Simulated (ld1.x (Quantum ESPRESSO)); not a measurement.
# holmium: PAW pseudisation with PBE, scalar-relativistic reference atom.

```json
{"Element": "Ho", "Generator": "ld1.x (Quantum ESPRESSO) 7.5", "Type": "PAW", "Functional": "PBE", "Relativity": "scalar-relativistic", "Frozen core": "[Kr] 4d10 4f10", "Valence charge": "11", "Reference configuration": "5s2 5p6 5d1 6s1.5 6p0 (charge +0.5)", "Partial waves": "5s (bound): rcut 1.60, rcutus 1.75 bohr; 6s (bound): rcut 1.60, rcutus 1.75 bohr; 5p (bound): rcut 2.65, rcutus 2.95 bohr; 6p (bound, empty): rcut 2.65, rcutus 2.95 bohr; 5d (bound): rcut 2.55, rcutus 2.90 bohr; 5d channel at 0.2 Ry: rcut 2.55, rcutus 2.90 bohr", "Local potential": "all-electron potential smoothed inside 1.50 bohr (lloc = -1)", "Core correction": "Bessel-smoothed model core inside 1.30 bohr", "Augmentation charge": "BG, radius 1.65 bohr"}
```

All-electron outer shells of the reference configuration (PBE, scalar-relativistic, ld1.x):

```
shell  level (eV)  outermost node (bohr)  outermost maximum (bohr)
   5s      -57.50                   0.61                      1.13
   5p      -32.23                   0.66                      1.28
   4f      -12.45                      –                      0.52
   6s       -6.91                   1.51                      3.14
   5d       -5.06                   0.74                      1.88
   6p       -3.50                   1.82                      4.14
```

Does the generator finish with these settings?

Yes, a potential is produced and its reference levels are reproduced.

What does a ghost test show?

Ghost state, extra bound levels that the all-electron valence spectrum of the same l lacks: d at -41.4 eV (p not tested). A true bound ghost makes a file unfit for plane-wave use. The logarithmic derivative shows an extra or strongly shifted pseudo pole above the reference energy (p near 1.34 Ry).

Is the overlap operator S = 1 + Σ q|β⟩⟨β| positive definite (Bessel basis up to 400 Ry)?

No: its lowest eigenvalue is -0.671, in the p channel, so the generalised eigenproblem breaks down once the basis is large enough.

Its largest configuration-test error is -12 meV (5s2 5p6 5d1 6s0 6p0). Test run stopped at test 4 of 7 (negative rho).

Its overlap operator is not positive definite in a basis up to 400 Ry (lowest eigenvalue p -0.67), so the file is unfit for use: the generalised eigenproblem breaks down once the basis is large enough, and its test numbers describe a broken file.

Time and hardware: the calculation behind this took 2.2 s of wall time on one thread (processor not recorded).
